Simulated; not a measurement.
All-electron atom: Zr IV in [Ar] 3d10 4s2 4p5.5 4d1 5s0.5 (fractional occupations, a model configuration). Method: Dirac Kohn-Sham, PBE, spin-unpolarised, spherical densities, finite nucleus; open shells fill j = l - 1/2 first; Fermi nuclear charge, rms radius 4.2694 fm; computed with a radial shooting solver on a logarithmic mesh with Libxc functionals.

X-ray form factor f0, the Fourier transform of the density (f0(0) = 37):

sin(theta)/lambda (1/angstrom)  f0 (electrons)
0.05                                    36.511
0.1                                     35.180
0.15                                    33.316
0.2                                     31.227
0.25                                    29.124
0.3                                     27.129
0.4                                     23.666
0.5                                     20.918
0.6                                     18.685
0.8                                     14.976
1                                       11.884
1.25                                     9.027
1.5                                      7.259
2                                        5.566

The run behind this needed 0.14 s on one thread (processor not recorded).
